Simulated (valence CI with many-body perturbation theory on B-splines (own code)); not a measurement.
Values are calculated unless marked as measured or tabulated.
# A CI+MBPT run for Lr LXXXI

Method: relativistic CI+MBPT: five valence electrons over a frozen Dirac-Fock core [Ar], a basis of 6 s, 6 p, 5 d, 5 f, 1 g functions for each j, with the one-electron correlation potential Σ1 (screened to all orders), the two-electron term Σ2, the three-electron term Σ3, Breit, model QED; selected single and double excitations, second order for the rest, scaled by the run's own slope (own B-spline code, finite nucleus).

Command, and the settings that its task file holds:

```sh
python run_cv.py task.json out
```

```
atom Lr  Z=103  mass_number=266  rms_radius_fm=5.9465
core [Ar]
valence 3d5
avg = 1
basis = S
breit = 1
cap = 10000
capref = 1200
cscale = 1
de = 0.0
dress = 0
ecut = 12030
eps = 2e-08
extrap = 1
h = 0.27
hh = 1
l2 = 3
lcore = 6
maxit = 60
n2 = 5
natural = 1
nlev = 21
nno = [3, 3, 3, 3, 1]
nroot = 26
nsp = [3, 3, 2, 2, 0]
pt2 = 1
qed = 1
rpa = 1
s1 = 1
s2 = 1
s3 = 1
screen = 1
tol = 2e-05
whole = 1
```

It took 31 s on 1 thread of Arm Neoverse N1 (shared host).

Log. The first blocks belong to the next ion, which gives the ionisation energy. Fields: 2J, parity (1 odd), roots, reference size, generating configurations, candidates as configurations/state functions, variational space P, stored matrix elements, Davidson steps; e2 is the range of second-order energies in hartree. The first line gives the box (bohr), its intervals, the orbitals and the steps of their self-consistent field. Window is the range of levels sought, series limit the energy at which the first omitted orbital would enter, core excitation an estimate of the first excitation out of the core, left out the lowest levels not solved, and shifts from estimates the range by which levels moved from their first estimate, all in cm⁻¹.

```
rmax 1.4 intervals 54 orbitals 40 references ['3d5', '3d4 4s', '3d4 4p'] scf 3 t 1.1
2J=0 par=0 roots 2 ref 17 generators 2 cand 1145/2051 P 568/1000 nnz 0 it 0
2J=0 par=0 roots 2 ref 17 generators 4 cand 590/1068 P 1028/1872 nnz 0 it 4
   second order: generators 4 cand 130/196 e2 -0.00000 -0.00000
reference levels 556, estimated 10, window 3146338 1/cm; series limit 57094120, core excitation 3969882
2J=5 par=0 roots 3 ref 81 generators 3 cand 1366/16532 P 350/3604 nnz 3.6e+06 it 5
2J=5 par=0 roots 3 ref 81 generators 4 cand 1267/15508 P 865/9999 nnz 2.4e+07 it 7
   second order: generators 5 cand 1530/28129 e2 -0.00030 -0.00010
2J=11 par=0 roots 1 ref 35 generators 1 cand 732/8379 P 382/3516 nnz 3.4e+06 it 4
2J=11 par=0 roots 1 ref 35 generators 3 cand 1018/9545 P 884/8906 nnz 2e+07 it 5
   second order: generators 3 cand 516/4155 e2 -0.00002 -0.00002
2J=7 par=0 roots 2 ref 72 generators 2 cand 1384/16820 P 289/3588 nnz 3.6e+06 it 4
2J=7 par=0 roots 2 ref 72 generators 3 cand 1281/15797 P 775/9997 nnz 2.5e+07 it 5
   second order: generators 3 cand 795/9388 e2 -0.00019 -0.00018
2J=3 par=0 roots 2 ref 67 generators 2 cand 1356/12858 P 370/3585 nnz 3.4e+06 it 4
2J=3 par=0 roots 2 ref 67 generators 3 cand 1251/11839 P 939/9996 nnz 2.4e+07 it 5
   second order: generators 4 cand 1460/24395 e2 -0.00007 -0.00005
2J=9 par=0 roots 1 ref 56 generators 2 cand 1301/14464 P 300/3568 nnz 3.6e+06 it 4
2J=9 par=0 roots 1 ref 56 generators 2 cand 1212/13448 P 773/9990 nnz 2.5e+07 it 5
   second order: generators 3 cand 739/7026 e2 -0.00008 -0.00008
2J=1 par=0 roots 1 ref 39 generators 2 cand 1112/6111 P 596/3529 nnz 3e+06 it 4
2J=1 par=0 roots 1 ref 39 generators 2 cand 963/5109 P 1072/6682 nnz 1.1e+07 it 4
   second order: generators 2 cand 487/1956 e2 -0.00001 -0.00001
left out: unestimated 5240117, estimated none, shifts from estimates -370 to 0
operators 1.7
```

The Davidson iterations converged.

No measured spectrum was set against this ion. As an estimate, large intervals hold to a few tenths of a per cent, small ones and those within an open d or f shell to about a per cent. The list stops below the first excitations out of the core. Only levels of the ground parity were solved; by the run's estimate the other parity begins above the list, which can be wrong where configurations are misplaced.

```yaml
Valence_energy: -2135.76 hartree
Ionisation_energy: "10919 eV (NIST: 10920 ± 150 eV (theoretical))"
Reference_configurations_for_the_orbitals: 3d5, 3d4 4s, 3d4 4p
Radial_orbitals: 40
Box_radius: 1.415 bohr
Largest_variational_space: 9999
Lowest_levels: (3d3/2^4 3d5/2) J=5/2 0.000, (3d3/2^3 3d5/2^2) J=5/2 [a] 23.409, (3d3/2^3 3d5/2^2) J=11/2 24.456, (3d3/2^3 3d5/2^2) J=7/2 [a] 24.517, (3d3/2^3 3d5/2^2) J=3/2 [a] 24.886, (3d3/2^3 3d5/2^2) J=9/2 25.276, (3d3/2^3 3d5/2^2) J=5/2 [b] 25.845, (3d3/2^3 3d5/2^2) J=7/2 [b] 26.274, (3d3/2^3 3d5/2^2) J=1/2 26.604, (3d3/2^3 3d5/2^2) J=3/2 [b] 28.669 Ry
```

Levels are named by their leading jj configuration (3d3/2^4 stands for four electrons in 3d with j = 3/2), which in mixed levels can hold well under half, so a name can repeat and another be missing. Letters in brackets count levels of one name in rising energy.
